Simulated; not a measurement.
Problem. Calculated with a radial shooting solver on a logarithmic mesh with Libxc functionals: scalar-relativistic Kohn-Sham, LDA (Slater exchange, Perdew-Wang correlation), spin-polarised, spherical densities, finite nucleus; open shells are filled with parallel spins first (spin-orbit coupling, left out, can overturn this in heavy ions); Fermi nuclear charge, rms radius of each element as measured or else 0.836 A^(1/3) + 0.57 fm. Response by self-consistent Sternheimer equations with the Hartree and adiabatic LDA kernel, the relativistic mass of each level held fixed and spin-orbit coupling left out. For heavy and open-shell atoms this level of theory can miss by tens of per cent. Estimate the static dipole polarisabilities of Ra ([Rn] 7s2) and Mg ([Ne] 3s2) and the C6 coefficients of the three pairs.

Solution. alpha = 218.4 and 71.01 bohr^3; C6 = 4159 (Ra-Ra), 1586 (Ra-Mg), 618.3 (Mg-Mg) hartree bohr^6.

Time and hardware: of two timed runs behind this, the shorter took 0.33 s of wall time and the longer 1.9 s, on one thread (processor not recorded).
